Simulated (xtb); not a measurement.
Ga(F)2(vinyl) (C2H3F2Ga), SMILES C=[CH][Ga]([F])[F]. All values are semi-empirical tight-binding results from xtb (GFN2-xTB unless named), good for trends rather than for accurate numbers. The structure is a stationary point at GFN2-xTB. One conformer was computed; it need not be the lowest.

Optimised geometry:

Bonds (Å): Ga1–F2 1.756, Ga1–F3 1.758, Ga1–C4 2.021, C4–C5 1.317, C4–H6 1.081, C5–H7 1.082, C5–H8 1.081. Angles (°): F2–Ga1–F3 115.0, F2–Ga1–C4 124.8, F3–Ga1–C4 120.2, Ga1–C4–C5 119.7, Ga1–C4–H6 115.9, C5–C4–H6 124.4, C4–C5–H7 121.6, C4–C5–H8 121.9, H7–C5–H8 116.5.

For metal compounds this method's bond lengths and energies can be far off.

Computed properties:
```
Item                                           Value
-------------------------------------  -------------
point group as xtb finds it                       Cs
orbital gap                                  4.13 eV
zero-point energy                      26.7 kcal/mol
G − E(el) at 298.15 K (modified RRHO)   6.2 kcal/mol
```

Problem. Give the atomic charges and the Wiberg bond orders between heavy atoms. (The exact figures need the calculation; the answer reports its results.)

Solution. charges (e) Ga1 0.27, F2 -0.25, F3 -0.25, C4 -0.02, C5 -0.05, H6 0.11, H7 0.09, H8 0.11. Bond orders Ga1–F2 1.13, Ga1–F3 1.12, Ga1–C4 0.84, C4–C5 1.98.
